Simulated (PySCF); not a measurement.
**Steps of a relaxation of Ce(CH3)3**

Ce(CH3)3 (singlet in the valence; each metal's 4f electrons, 1 of them, lie in its core potential, out of spins and levels; a saddle point, relaxed within its symmetry). PySCF 2.14.0, RKS r2SCAN, Ce lcecp-1-SVP with ECP47, C def2-SVP, H def2-SVP; non-relativistic Hamiltonian with scalar-relativistic core potentials where named; density fitting; no spin-orbit coupling. Origin of the start: template. Columns: position (Å) and force (eV/Å). Energies are counted from the last step; some of the 12 steps are shown. Forces carry noise of the integration grid, about 0.01 to 0.03 eV/Å.

Run from Python with OMP_NUM_THREADS=2. Where DIIS fails, smearing, a level shift and second-order steps follow.
It took 57 s on 2 threads of AMD EPYC 9R45 (Zen 5), on a shared host, from the converged density of the start.

```xyz
13
step 0  E = 0.147 eV
Ce    0.0000    0.0000    0.0000     0.00    0.00    0.00
C     2.5341    0.0000    0.0000    -1.40   -0.13    0.00
H     2.8974    0.5138   -0.8900     0.42    0.28   -0.37
H     2.8974    0.5138    0.8900     0.42    0.28    0.37
H     2.8974   -1.0277    0.0000     0.41   -0.44    0.00
C    -1.2671    2.1946    0.0000     0.81   -1.14    0.00
H    -1.8937    2.2523   -0.8900    -0.45    0.22   -0.37
H    -1.8937    2.2523    0.8900    -0.45    0.22    0.37
H    -0.5587    3.0231    0.0000     0.18    0.58    0.00
C    -1.2671   -2.1946    0.0000     0.59    1.27    0.00
H    -1.0037   -2.7662   -0.8900     0.03   -0.50   -0.37
H    -1.0037   -2.7662    0.8900     0.03   -0.50    0.37
H    -2.3387   -1.9954    0.0000    -0.59   -0.13    0.00
```

```xyz
13
step 4  E = 0.002 eV
Ce    0.0000    0.0000    0.0000     0.00    0.00    0.00
C     2.4996   -0.0105    0.0000     0.01   -0.02    0.00
H     2.9342    0.5130   -0.8779     0.00    0.01   -0.02
H     2.9342    0.5130    0.8779     0.00    0.01    0.02
H     2.9517   -1.0231    0.0000     0.02   -0.01    0.00
C    -1.2407    2.1699    0.0000     0.01    0.03    0.00
H    -1.9114    2.2846   -0.8779    -0.01   -0.01   -0.02
H    -1.9114    2.2846    0.8779    -0.01   -0.01    0.02
H    -0.5898    3.0678    0.0000     0.00    0.03    0.00
C    -1.2589   -2.1594    0.0000    -0.03    0.00    0.00
H    -1.0228   -2.7976   -0.8779     0.01   -0.01   -0.02
H    -1.0228   -2.7976    0.8779     0.01   -0.01    0.02
H    -2.3619   -2.0447    0.0000    -0.02   -0.01    0.00
```

```xyz
13
step 7  E = 0.001 eV
Ce    0.0000    0.0000    0.0000     0.00    0.00    0.00
C     2.5071   -0.0181    0.0000    -0.01   -0.01    0.00
H     2.9346    0.5127   -0.8782    -0.01    0.00    0.00
H     2.9346    0.5127    0.8782    -0.01    0.00    0.00
H     2.9751   -1.0240    0.0000     0.00    0.01    0.00
C    -1.2378    2.1803    0.0000     0.01   -0.01    0.00
H    -1.9113    2.2851   -0.8782     0.01   -0.01    0.00
H    -1.9113    2.2851    0.8782     0.01   -0.01    0.00
H    -0.6007    3.0885    0.0000    -0.01    0.00    0.00
C    -1.2692   -2.1621    0.0000    -0.01    0.02    0.00
H    -1.0233   -2.7978   -0.8782     0.01    0.01    0.00
H    -1.0233   -2.7978    0.8782     0.01    0.01    0.00
H    -2.3744   -2.0645    0.0000     0.01    0.00    0.00
```

**Question.** Where does the relaxation end?

**Answer.** It converges at step 11 in C3h:
```xyz
13
step 11  E = 0
Ce    0.0000    0.0000    0.0000
C     2.5027   -0.0290    0.0000
H     2.9176    0.5119   -0.8783
H     2.9176    0.5119    0.8783
H     2.9910   -1.0245    0.0000
C    -1.2262    2.1819    0.0000
H    -1.9021    2.2708   -0.8783
H    -1.9021    2.2708    0.8783
H    -0.6082    3.1025    0.0000
C    -1.2765   -2.1528    0.0000
H    -1.0155   -2.7826   -0.8783
H    -1.0155   -2.7826    0.8783
H    -2.3828   -2.0780    0.0000
```

**Question.** How did the contacts change?

**Answer.** 
```csv
contact,start (Å),end (Å)
Ce1–C2 (CH3),2.534,2.503
Ce1–C6 (CH3),2.534,2.503
Ce1–C10 (CH3),2.534,2.503
```


An lcecp potential fixes the number of 4f electrons, so in runs with it no electron can move into or out of that shell.
